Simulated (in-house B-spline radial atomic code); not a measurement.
Inner levels of radon as electrons are removed. A shift is the extra binding of the orbital against the neutral atom ([Xe] 4f14 5d10 6s2 6p6). Computed with a B-spline radial code for spherical atoms: non-relativistic Hartree-Fock, average of the configuration, point nuclei.

This level leaves out relativity, spin-orbit splitting included, which matters for heavy ions.

```
  ion  configuration  shift of 3s (eV)  shift of 2p (eV)  shift of 3p (eV)  radius of 3s (bohr)  radius of 2p (bohr)  radius of 3p (bohr)  Σ<r²> (bohr²)  change of density at nucleus (bohr⁻³)
Rn68+   [Ne] 3s2 3p6           4536.96           5330.41           4586.24              0.17228              0.06159              0.16261        0.29069                                 -481.8
Rn69+   [Ne] 3s2 3p5           4665.55           5518.06           4728.91              0.17175             0.061581              0.16193        0.25856                                -269.71
Rn70+   [Ne] 3s2 3p4           4794.86           5707.03           4872.43              0.17122             0.061528              0.16129        0.22693                                -55.253
Rn71+   [Ne] 3s2 3p3            4924.9           5897.31           5016.79              0.17069             0.061475              0.16066        0.19579                                 161.56
Rn72+   [Ne] 3s2 3p2           5055.64            6088.9              5162              0.17017             0.061421              0.16004        0.16513                                 380.72
Rn73+   [Ne] 3s2 3p1           5187.11           6281.78           5308.06              0.16964             0.061366              0.15942        0.13494                                 602.27
```

Run times: 7 timed runs behind this needed 0.03 to 0.1 s of wall time each (median 0.04 s), on one thread (processor not recorded).
